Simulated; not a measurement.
The numbers below are computed, except where a source is named.
Po58+, 26 electrons, occupied as [Ar] 3d8. Code: a radial shooting solver on a logarithmic mesh with Libxc functionals. Model: non-relativistic Kohn-Sham, LB94 model potential, spin-polarised, spherical densities, point nucleus; open shells are filled with parallel spins first (spin-orbit coupling, left out, can overturn this in heavy ions); relativity is left out, which matters for an element this heavy.

Normalised radial functions P(r) = r R(r), r in bohr:

```
   r/bohr * 3s down (the largest magnitude, 2.7, reaches the edge; | marks zero)
 0.001983                             |   *
 0.002218                             |    *
 0.002481                             |    *
 0.002753                             |    *
 0.003079                             |     *
 0.003444                             |     *
 0.003821                             |      *
 0.004274                             |      *
 0.004781                             |       *
 0.005305                             |       *
 0.005934                             |        *
 0.006637                             |        *
 0.007364                             |        *
 0.008237                             |         *
 0.009213                             |         *
  0.01022                             |        *
  0.01143                             |        *
  0.01279                             |       *
  0.01419                             |       *
  0.01587                             |     *
  0.01775                             |    *
   0.0197                             |  *
  0.02204                             |*
  0.02465                            *|
  0.02735                         *   |
  0.03059                      *      |
  0.03421                   *         |
  0.03796                 *           |
  0.04246               *             |
   0.0475             *               |
   0.0527             *               |
  0.05895              *              |
  0.06593                *            |
  0.07316                   *         |
  0.08183                        *    |
  0.09153                             |*
   0.1016                             |      *
   0.1136                             |            *
   0.1271                             |                  *
    0.141                             |                      *
   0.1577                             |                         *
   0.1764                             |                          *
   0.1957                             |                         *
   0.2189                             |                      *
   0.2448                             |                  *
   0.2717                             |             *
   0.3039                             |         *
   0.3399                             |     *
   0.3771                             |   *
   0.4218                             | *
   0.4718                             |*
   0.5236                             *
   0.5856                             *
```

3s down: eigenvalue -6691.0 eV, 2 radial nodes at r = 0.0231, 0.0901 bohr, <r> = 0.184 bohr, 90 % of the charge inside 0.266 bohr.

Run time: the run behind this needed 0.07 s (wall time) on one thread (processor not recorded).
